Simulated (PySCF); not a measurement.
Method used: PySCF, delta-SCF UKS SCAN, pcX-2 on the ionised atom, pcseg-1 elsewhere, spin-free X2C. Geometries: PBE0-D3(BJ)/def2-SVP; isolated species, one conformer each. Values against the vacuum level. Spin–orbit coupling isn't in the SCF: each 2p doublet comes from a relaxed spin-free hole plus a matrix of the shell (mean-field spin–orbit coupling and the ground-state 2p splitting), with 2p3/2 averaged over its two sublevels.

Problem. Order these sites by rising C 1s binding energy.
A. C1 in `[CH2:1]=[N:2][CH3:3]`
B. C4 in `[H]/[N:2]=[CH:3]/[CH3:4]`
C. C3 in `[H]/[N:2]=[CH:3]\[CH3:4]`
D. Carbon in `O=C[SiH2][GeH3]`
E. Carbon in `C[SiH2][O][GeH2-]`

Solution. E (286.34 eV), B (291.06 eV), A (291.79 eV), C (292.23 eV), D (293.26 eV).

The highest is bonded to O (double bond), H and Si, the lowest to 3 H and Si in a species of charge -1; the range is 6.92 eV.

Problem. Order these sites by rising Si 2p3/2 binding energy.
A. Silicon in `O=C[SiH2][GeH3]`
B. Si2 in `[F:1][SiH:2]([SiH3:3])[SiH3:4]`
C. Silicon in `C[SiH2][O][GeH2-]`

Solution. C (102.22 eV), A (106.78 eV), B (107.45 eV).

The highest is bonded to F, H and 2 Si, the lowest to O, C and 2 H in a species of charge -1; the range is 5.23 eV.

2 of these hole states are spin-contaminated (⟨S²⟩ up to 0.88, against 0.75; counted from 0.85) and less certain. The basis sets have no added diffuse functions, a weakness for anions.

Run times: 6 timed runs behind this (inputs of 8 to 11 atoms) took 6.1 to 46 s of wall time each (median 14 s), on one thread of Arm Neoverse V2 or Intel Xeon Platinum 8488C (where recorded). Some hosts were shared with other jobs, which can slow a run.
